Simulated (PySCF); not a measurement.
NICS in isomers of C5H11N3Si.

Probes without a nucleus sit at each ring's centroid and 1 Å off its mean plane on both sides; NICS is minus the shielding there, NICSzz its component along the normal. Level: GIAO PBE0/pcSseg-1 (PySCF, non-relativistic, gas phase) on the GFN2-xTB geometries, one conformer each. Atom numbers follow the mapped SMILES.

Problem. Order these rings by mean NICS(1)zz, lowest (most negative) first (ppm).
A. ring C2–N3–C4–N5–N6 in `[CH3:1][c:2]1[n:3][cH:4][n:5][n:6]1[SiH:7]([CH3:8])[CH3:9]`
B. ring N5–C6–N7–C8–N9 in `[CH3:1][Si:2]([CH3:3])([CH3:4])[n:5]1[cH:6][n:7][cH:8][n:9]1`
C. ring N4–N5–N6–C7–C8 in `[CH3:1][CH2:2][CH2:3][n:4]1[n:5][n:6][cH:7][c:8]1[SiH3:9]`
D. ring C2–N3–N4–C5–N6 in `[CH3:1][c:2]1[n:3][n:4][cH:5][n:6]1[SiH:7]([CH3:8])[CH3:9]`
E. ring N3–N4–N5–C6–C8 in `[CH3:1][CH2:2][n:3]1[n:4][n:5][c:6]([SiH3:7])[c:8]1[CH3:9]`

Solution. C (-34.0), B (-33.0), E (-31.6), A (-30.0), D (-28.8).

| SMILES | ring | NICS(0) | NICS(1) | NICS(1)zz | HOMA | rms pucker (Å) | ring atoms with four or more neighbours |
| --- | --- | --- | --- | --- | --- | --- | --- |
| CCCn1nncc1[SiH3] | 5-membered ring with 3 N; formal bonds all aromatic | -13.0 | -13.5 | -34.0 | 0.96 | 0.00 | 0 |
| C[Si](C)(C)n1cncn1 | 5-membered ring with 3 N; formal bonds all aromatic | -12.7 | -12.4 | -33.0 | 0.92 | 0.00 | 0 |
| CCn1nnc([SiH3])c1C | 5-membered ring with 3 N; formal bonds all aromatic | -11.8 | -12.9 | -31.6 | 0.93 | 0.00 | 0 |
| Cc1ncnn1[SiH](C)C | 5-membered ring with 3 N; formal bonds all aromatic | -11.5 | -11.5 | -30.0 | 0.91 | 0.00 | 0 |
| Cc1nncn1[SiH](C)C | 5-membered ring with 3 N; formal bonds all aromatic | -10.6 | -11.1 | -28.8 | 0.84 | 0.00 | 0 |

NICS(0) gives the same order. The isotropic NICS(1) gives another order. Over the 5 rings with a HOMA value its correlation coefficient with NICS(1)zz is -0.88. HOMA uses Krygowski's 1993 parameters. NICS(1) and NICS(1)zz are means over the two faces.

Run times: 5 timed runs behind this (PBE0/pcSseg-1 NMR shielding; inputs of 20 atoms) needed 42 s to 2.5 min of wall time each (median 2.4 min), on one thread of Arm Neoverse V2 (where recorded). Some hosts were shared with other jobs.
